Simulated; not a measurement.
All-electron atom: neutral darmstadtium in [Rn] 5f14 6d9 7s1 (a chosen configuration; the ground configuration is not known). Method: scalar-relativistic Kohn-Sham, PBE, spin-unpolarised, spherical densities, point nucleus; computed with a radial shooting solver on a logarithmic mesh with Libxc functionals.

Radial electron density D(r) = 4 pi r^2 rho(r):

r (bohr)   D(r) (e/bohr)
0.0007346          46.86
0.0008552          54.59
0.001004           63.80
0.001168           73.56
0.001371           84.88
0.001596           96.51
0.001873           109.5
0.00218            122.1
0.002559           135.3
0.002979           147.1
0.003496           157.9
0.00407            166.0
0.004776           171.3
0.00556            172.6
0.006524           170.0
0.007595           164.2
0.008913           156.1
0.01038            148.6
0.01218            144.1
0.01429            146.5
0.01664            157.1
0.01952            176.4
0.02273            198.9
0.02667            219.7
0.03105            229.3
0.03644            223.9
0.04242            206.9
0.04978            187.6
0.05795            181.1
0.068              193.7
0.07917            215.6
0.0929             228.0
0.1082             214.6
0.1269             181.3
0.1478             156.6
0.1734             157.5
0.2019             172.9
0.2369             172.4
0.2758             142.3
0.3236             98.93
0.3798             73.16
0.4421             70.11
0.5188             72.02
0.604              65.28
0.7088             50.70
0.8251             37.31
0.9683             27.38
1.127              20.91
1.323              15.50
1.54               11.20
1.807              7.634
2.104              5.123
2.469              3.210
2.874              1.921
3.373              1.010
3.927             0.4869
4.608             0.1960
5.364            0.07056
6.295            0.01974
7.329           0.004714
8.6            0.0008010

D(r) has 5 maxima, at r = 0.00543, 0.0318, 0.0929, 0.219, 0.507 bohr, and minima at 0.0126, 0.0566, 0.159, 0.421 bohr, inside which lie 1.78, 10.49, 30.27, 62.92 electrons.

Timing: the run behind this needed 0.32 s (wall time) on one thread (processor not recorded).
